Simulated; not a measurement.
Task: These are the eigenvalues of the occupied orbitals of an atom or ion with whole-number occupations (Ry). All-electron calculation, non-relativistic Kohn-Sham, LDA (Slater exchange, Perdew-Wang correlation), spin-unpolarised, spherical densities, point nucleus. Program: a radial shooting solver on a logarithmic mesh with Libxc functionals.

orbital  eigenvalue
1s        -6959.214
2s        -1384.406
2p        -1346.201
3s        -502.5555
3p        -484.7695
3d        -452.2714
4s        -253.8082
4p        -245.8231

Which element is it, and in what charge state? The configuration may be excited.

Result: Z = 88, radium, charge +56: Ra56+ in [Ar] 3d10 4s2 4p2. The list shows which subshells hold electrons but not how many an open one holds; the 1s level, -3479.6 hartree, gives Z - s = 83.4 by -(Z - s)^2/2, which with screening narrows Z to a few neighbours, and the depths of the outer levels then fix element, charge and occupations together.

Time and hardware: the run behind this took 0.07 s of wall time on one thread (processor not recorded).
